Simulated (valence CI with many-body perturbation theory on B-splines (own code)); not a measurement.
# Level structure of Rf⁸²⁺

Method: configuration interaction combined with many-body perturbation theory (CI+MBPT): four valence electrons over a frozen Dirac-Fock core [Ar], a basis of 9 s, 9 p, 10 d, 8 f, 5 g, 3 h, 1 i functions for each j, with the one-electron correlation potential Σ1 (screened to all orders), the two-electron term Σ2, the three-electron term Σ3, Breit, model QED; selected single and double excitations, second order for the rest (own B-spline code, finite nucleus).

No measured spectrum was set against this ion. As an estimate, large intervals hold to a few tenths of a per cent, small ones and those within an open d or f shell to about a per cent. The list stops below the first excitations out of the core. Only levels of the ground parity were solved; by the run's estimate the other parity begins above the list, which can be wrong where configurations are misplaced.

Levels 1 to 5 of 5, with energies above the lowest level, (3d3/2^4) J=0. "Leading %" is the weight of the configuration and term that name the level; weights of strongly mixed levels are sums over their largest components and can fall short. In the jj column 3d3/2^4 stands for four electrons in 3d with j = 3/2. Lifetimes count E1, E2, E3, M1 and M2 decay at the calculated energies, and are blank where another channel may lead or the interval is too uncertain; long ones can be off by a factor of two.

| No. | Configuration | Term | J | E (eV) | Leading % | Leading jj | g | Lifetime |
| --- | --- | --- | --- | --- | --- | --- | --- | --- |
| 1 | 3d⁴ | ³P | 0 | 0.00 | 62 | 3d3/2^4 (100 %) |  |  |
| 2 | 3d⁴ | ⁵D | 1 | 344.99 | 51 | 3d3/2^3 3d5/2 (100 %) | 1.477 | 2.12 ns |
| 3 | 3d⁴ | ¹G | 4 | 359.98 | 28 | 3d3/2^3 3d5/2 (100 %) | 1.029 |  |
| 4 | 3d⁴ | ¹D | 2 | 369.42 | 22 | 3d3/2^3 3d5/2 (100 %) | 1.146 | 2.54 μs |
| 5 | 3d⁴ | ³F | 3 | 373.64 | 33 | 3d3/2^3 3d5/2 (100 %) | 1.066 |  |

The ionisation energy to 3d³ ²D3/2 of the next ion comes out as 11755 eV (NIST: 11750 ± 170 eV (theoretical)). All 5 levels together are meant to be complete up to 384.45 eV.

Cost: the calculation behind this took 74 s (wall time) on one thread of AMD EPYC 7R43 (Zen 3). The host was shared with other jobs, which can slow a run.
